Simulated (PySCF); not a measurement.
Work out the structure from these simulated measurements.

Formula: C5H11OP.

| Quantity | Value |
| --- | --- |
| Triplet | lowest triplet excitation (Tamm–Dancoff): 4.47 eV [TDA wB97X-D/def2-SVPD] |
| Rotational structure | rotational constants A, B, C: 2.715, 1.837, 1.591 GHz [GFN2-xTB] |
| UV, strongest line | among the 8 lowest singlet transitions: S3 at 7.27 eV (171 nm, f = 0.400) [TDDFT wB97X-D/def2-SVPD] |
| Polarisability | 86.1 au [wB97X-D/def2-SVPD] |
| NMR, other nuclei | isotropic shieldings of nuclei other than C and H, by class: 241 (1 O), 315 (1 P) ppm [GIAO PBE0/pcSseg-1] |
| 13C NMR | chemical shifts (computed TMS as zero) by class: 151.1 (1 C), 136.8 (1 C), 21.6 (1 C), 19.1 (2 C) ppm [GIAO PBE0/pcSseg-1] |
| UV, first state | lowest singlet excitation: 6.34 eV (196 nm, f = 0.004) [TDDFT wB97X-D/def2-SVPD] |
| 1H NMR | chemical shifts (computed TMS as zero) by class: 6.48 (1 H), 6.22 (1 H), 1.85 (3 H), 1.31 (6 H) ppm [GIAO PBE0/pcSseg-1] |

The electronic properties come from PySCF, for the isolated species, density fitting. Levels stand in brackets. Isolated species at its GFN2-xTB geometry (one conformer only). NMR values are class means; diastereotopic atoms form classes of their own.

Question: Propose a structure and show how it fits.

Answer: Numbering: `[CH2:1]=[C:2]([CH3:3])[P:4]([CH3:5])([CH3:6])=[O:7]`. 5 carbons fall into 4 classes; from least to most shielded: fully substituted alkene carbon [C2] (151.1 ppm), terminal =CH2 carbon [C1] (136.8 ppm), allylic carbon [C3] (21.6 ppm), sp3 carbon bound to phosphorus [C5/C6] (19.1 ppm, 2 C). Hydrogen classes from least to most shielded: 1 H on a terminal =CH2 carbon, C1 (6.48 ppm), 1 H on a terminal =CH2 carbon, C1 (6.22 ppm), 3 H on an allylic carbon, C3 (1.85 ppm), 6 H on 2 like atoms (sp3 carbon bound to phosphorus), C5/C6 (1.31 ppm). The other shieldings belong to: 241 ppm, phosphoryl oxygen [O7]; 315 ppm, phosphoryl phosphorus [P4]. The optimised geometry has point group C1 and is an asymmetric top. Structure: `C=C(C)P(C)(C)=O`. Computed isomers that give other values at the same levels: `C=CP(C)COC` (13C chemical shifts (computed TMS as zero) by class: 150.6 (1 C), 137.1 (1 C), 76.8 (1 C), 63.1 (1 C), 10.5 (1 C) ppm); `CC(C)P1(=O)CC1` (13C chemical shifts (computed TMS as zero) by class: 34.0 (1 C), 18.1 (2 C), 8.2 (2 C) ppm); `CC(=O)CP(C)C` (13C chemical shifts (computed TMS as zero) by class: 209.4 (1 C), 54.9 (1 C), 31.9 (1 C), 18.4 (2 C) ppm). The assignments are read from this structure; whether some other isomer fits the data as well wasn't checked.

Shape of the structure used: `[CH2:1]=[C:2]([CH3:3])[P:4]([CH3:5])([CH3:6])=[O:7]`: C1–C2–P4–C5 -132°.

Wall-clock times with 18 atoms in the input: PBE0/pcSseg-1 NMR shielding (4 runs), 24 s to 1.9 min each; TDDFT wB97X-D/def2-SVPD, 2.1 min. They ran on one thread of Intel Xeon Platinum 8488C (where recorded). Each time covers all that its run computed. Some hosts were shared with other jobs, which can slow a run.
